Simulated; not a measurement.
Results of a calculation; reference values are marked as such.
Polarisability of neutral actinium, [Rn] 6d1 7s2, at imaginary frequency. Level of theory: scalar-relativistic Kohn-Sham, exchange-only LDA, spin-polarised, spherical densities, finite nucleus; open shells are filled with parallel spins first (spin-orbit coupling, left out, can overturn this in heavy ions); Fermi nuclear charge, rms radius 5.6697 fm (a radial shooting solver on a logarithmic mesh with Libxc functionals). Response by self-consistent Sternheimer equations with the Hartree and adiabatic exchange-only LDA kernel, the relativistic mass of each level held fixed and spin-orbit coupling left out.

w (hartree),alpha1(iw) (bohr^3)
0.00266,210.3
0.0143,203.7
0.0360,181.2
0.0697,145.2
0.118,102.7
0.186,65.76
0.280,40.49
0.413,24.98
0.605,15.54
0.892,9.504
1.35,5.503
2.12,2.929
3.59,1.374
6.94,0.5010
17.5,0.1128

Static values: alpha1 = 210.5 bohr^3 (31.20 angstrom^3; uncoupled 447.9). C6 = 3900, triple-dipole C9 = 558800 atomic units. One-pole (London) frequency 4 C6 / (3 alpha1^2) = 0.117 hartree, against 0.064 for minus the highest occupied eigenvalue. Recommended static value: 203 bohr^3 (Schwerdtfeger and Nagle, 2023 table).

Timing: the calculation behind this needed 2.5 s of wall time on one thread (processor not recorded).
